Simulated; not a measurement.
`S[SiH2][CH2][GeH3]` + `C#C[SiH2]N` → `C#C[SiH2][GeH3]` + `NC[SiH2]S`  (redistribution)

Computed with an electronic-structure code on PBE0-D4/def2-TZVP structures; ΔE is electronic, products minus reactants. CBS: MP2 limit from def2 TZ/QZ plus the TZ coupled-cluster correction, frozen cores. Functionals use def2-TZVPP. For Ge outer-core shells are correlated without core-valence functions, which leaves a few kJ/mol of doubt a bond. Scalar relativity is left out up to krypton. One conformer a species, not always the lowest.

`S[SiH2][CH2][GeH3]`:

```xyz
12

S    -1.168    2.216   -0.212
Si   -1.266    0.151   -0.775
C     0.345   -0.738   -0.496
Ge    1.115   -0.441    1.286
H    -0.234    2.536   -1.124
H    -1.698    0.029   -2.193
H    -2.323   -0.400    0.111
H     1.081   -0.430   -1.245
H     0.178   -1.812   -0.631
H     0.002   -0.438    2.347
H     1.859    0.901    1.324
H     2.108   -1.574    1.609
```

`C#C[SiH2]N`:

```xyz
9

C    -0.247    2.388   -0.317
C     0.114    1.256   -0.101
Si    0.643   -0.472    0.223
N    -0.573   -1.661    0.019
H    -0.564    3.388   -0.507
H     1.107   -0.524    1.630
H     1.744   -0.770   -0.723
H    -0.897   -1.885   -0.908
H    -1.328   -1.719    0.684
```

`C#C[SiH2][GeH3]`:

Cartesian coordinates in Å:
```
C 0.493 -1.719 -2.068
C -0.089 -0.907 -1.392
Si -0.913 0.319 -0.324
Ge 0.486 0.777 1.546
H 1.001 -2.437 -2.670
H -1.155 1.558 -1.108
H -2.218 -0.230 0.124
H 0.741 -0.510 2.345
H 1.835 1.342 1.074
H -0.181 1.807 2.473
```

`NC[SiH2]S`:

```xyz
11

N    -0.696   -1.670    0.203
C     0.039   -0.634   -0.511
Si   -0.310    1.018    0.317
S     0.873    2.604   -0.505
H    -0.640   -2.562   -0.272
H    -0.326   -1.802    1.136
H    -0.345   -0.562   -1.534
H     1.124   -0.799   -0.599
H    -0.055    0.877    1.778
H    -1.712    1.445    0.097
H     2.047    2.085   -0.110
```

**Question.** Is it downhill or uphill in electronic energy at CCSD(T)/CBS, and by how much? (An estimate is asked.)

**Answer.** The calculation gave: Uphill: ΔE = +29.7 kcal/mol.

**Question.** What do these levels give: PBE0-D4, ωB97M-V, HF/def2-TZVPP, MP2/def2-TZVPP, HF/CBS(def2), MP2/CBS(def2)? (Estimate.)

**Answer.** The program gave: PBE0-D4 25.8, ωB97M-V 29.1, HF/def2-TZVPP 29.9, MP2/def2-TZVPP 32.1, HF/CBS(def2) 29.9, MP2/CBS(def2) 32.3 kcal/mol.

Largest T1 diagnostic among the species: 0.013.

From PBE to PBE0 (25 % exact exchange), in def2-TZVPP and without D4, ΔE moves by +1.8 kcal/mol. The D4 term adds +1.1 kcal/mol with B3LYP and +0.6 kcal/mol with PBE0; it sums over pairs of atoms, weighted by their polarisabilities, and B3LYP, whose exchange is more repulsive, gets the larger term.

B3LYP here is the variant with VWN-RPA as its local correlation; programs differ in this.

Wall-clock times of runs on species here (9 to 12 atoms): PBE0-D4/def2-TZVPP single point (4 runs), 2.6 to 4.7 s each; B97M-V/def2-TZVPP single point (3 runs), 5.5 to 9.5 s each; wB97M-V/def2-TZVPP single point (4 runs), 8.5 to 18 s each; PBE0-D4/def2-TZVP relaxation (4 runs), 24 to 31 s each; CCSD(T)/def2-TZVPP single point (4 runs), 61 s to 3.1 min each; PBE0-D4/def2-TZVP vibrational analysis (3 runs), 2 to 2.8 min each. They ran on 2 to 4 threads of various Arm Neoverse and Intel Xeon processors (where recorded). Some hosts were shared, and the program was a development build.
